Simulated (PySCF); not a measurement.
Match the calculated data to a structure.

All candidates are C7H12P (charge +1).

| technique | computed result |
| --- | --- |
| Polarisability | 102.5 au [wB97X-D/def2-SVPD] |
| UV, first state | lowest singlet excitation: 5.83 eV (212 nm, f = 0.000) [TDDFT wB97X-D/def2-SVPD] |
| Valence photoelectron | vertical ionisation energy: 14.40 eV [ΔSCF wB97X-D/def2-SVPD] |
| 13C NMR | chemical shifts (computed TMS as zero) by class: 157.7 (1 C), 136.5 (1 C), 123.3 (1 C), 58.5 (1 C), 15.6 (2 C), 6.5 (1 C) ppm [GIAO PBE0/pcSseg-1] |
| Triplet | lowest triplet excitation (Tamm–Dancoff): 4.39 eV [TDA wB97X-D/def2-SVPD] |
| NMR, other nuclei | isotropic shieldings of nuclei other than C and H, by class: 329 (1 P) ppm [GIAO PBE0/pcSseg-1] |
| UV, strongest line | among the 10 lowest singlet transitions: S6 at 7.28 eV (170 nm, f = 0.243) [TDDFT wB97X-D/def2-SVPD] |
| Rotational structure | rotational constants A, B, C: 2.112, 1.094, 0.911 GHz [PBE0-D3(BJ)/def2-SVP] |
| 1H NMR | chemical shifts (computed TMS as zero) by class: 7.33 (1 H), 7.23 (1 H), 6.09 (1 H), 2.63 (3 H), 2.00 (6 H) ppm [GIAO PBE0/pcSseg-1] |

Gas-phase values; electronic properties from PySCF, density fitting. Levels stand in brackets. Isolated species at its PBE0-D3(BJ)/def2-SVP geometry (one conformer only). Each NMR value is the plain mean over a class of atoms that symmetry, rotation or inversion makes alike.

Problem. Which candidate is it?
A. `C=C[P+](C)(C)C#CC`
B. `C#CC[P@H+](C)CC=C`
C. `C=C[P+]1(C)CC=CC1`
D. `C=CC1=C(C)[PH2+]CC1`

Solution. A. It is `C=C[P+](C)(C)C#CC`. Numbering: `[CH2:1]=[CH:2][P+:3]([CH3:4])([CH3:5])[C:6]#[C:7][CH3:8]`. 7 carbons fall into 6 classes; from least to most shielded: terminal =CH2 carbon [C1] (157.7 ppm), alkyne carbon [C7] (136.5 ppm), alkene CH carbon [C2] (123.3 ppm), alkyne carbon [C6] (58.5 ppm), sp3 carbon bound to phosphorus [C4/C5] (15.6 ppm, 2 C), propargylic carbon [C8] (6.5 ppm). Hydrogen classes from least to most shielded: 1 H on a terminal =CH2 carbon, C1 (7.33 ppm), 1 H on a terminal =CH2 carbon, C1 (7.23 ppm), 1 H on an alkene CH carbon, C2 (6.09 ppm), 3 H on a propargylic carbon, C8 (2.63 ppm), 6 H on 2 like atoms (sp3 carbon bound to phosphorus), C4/C5 (2.00 ppm). The other shieldings belong to: 329 ppm, phosphonium phosphorus [P3]. The first electron is taken from the HOMO, whose largest Löwdin shares are 0.40 on an alkyne carbon, 0.33 on an alkyne carbon, 0.09 on the propargylic carbon and 0.05 on the phosphonium phosphorus. By its constants the optimised geometry is an asymmetric top.

The others, at the same levels:
- `C#CC[P@H+](C)CC=C` fails: it has 7 carbon classes against 6; its computed 13C shifts are 143.4 (1 C), 125.2 (1 C), 90.3 (1 C), 66.8 (1 C), 24.6 (1 C), 11.1 (1 C), 3.2 (1 C) ppm and 1H shifts are 6.46 (1 H), 6.28 (1 H), 5.97 (1 H), 5.33 (1 H), 3.44 (1 H), 3.28 (1 H), 3.05 (1 H), 2.96 (1 H), 2.86 (1 H), 2.05 (3 H) ppm.
- `C=C[P+]1(C)CC=CC1` fails: it has 5 carbon classes against 6; its computed 13C shifts are 159.2 (1 C), 135.7 (2 C), 125.3 (1 C), 37.1 (2 C), 8.9 (1 C) ppm, 1H shifts are 7.50 (1 H), 6.89 (1 H), 6.51 (1 H), 6.34 (2 H), 3.18 (2 H), 3.14 (2 H), 1.99 (3 H) ppm and rotational constant A is 2.277 GHz (against 2.112 GHz).
- `C=CC1=C(C)[PH2+]CC1` fails: it has 7 carbon classes against 6; its computed 13C shifts are 174.1 (1 C), 146.1 (1 C), 134.0 (1 C), 107.5 (1 C), 34.7 (1 C), 13.2 (1 C), 10.8 (1 C) ppm, 1H shifts are 7.22 (1 H), 6.84 (1 H), 6.70 (2 H), 6.51 (1 H), 3.40 (2 H), 2.71 (2 H), 2.38 (3 H) ppm and rotational constant A is 2.585 GHz (against 2.112 GHz).

Each candidate is one conformer, not necessarily the lowest. The conformers computed, where there is a choice (atom-mapped SMILES and torsion angles):
- `[CH2:1]=[CH:2][P+:3]([CH3:4])([CH3:5])[C:6]#[C:7][CH3:8]`: C1–C2–P3–C4 -120°
- `[CH:1]#[C:2][CH2:3][P@H+:4]([CH3:5])[CH2:6][CH:7]=[CH2:8]`: C2–C3–P4–C5 63°, C3–P4–C6–C7 -51°, P4–C6–C7–C8 -100°

The conformers of `C=C[P+]1(C)CC=CC1` and `C=CC1=C(C)[PH2+]CC1` aren't listed.

Wall time of the runs with 20 atoms in the input: PBE0/pcSseg-1 NMR shielding (4 runs), 30 to 47 s each; PBE0-D3(BJ)/def2-SVP geometry optimisation (3 runs), 1.8 to 2.4 min each; TDDFT wB97X-D/def2-SVPD, 7.6 min. They ran on one thread of Arm Neoverse V1 or Arm Neoverse V2. The times give a sense of scale, and aren't a controlled comparison. The hosts were shared with other jobs.
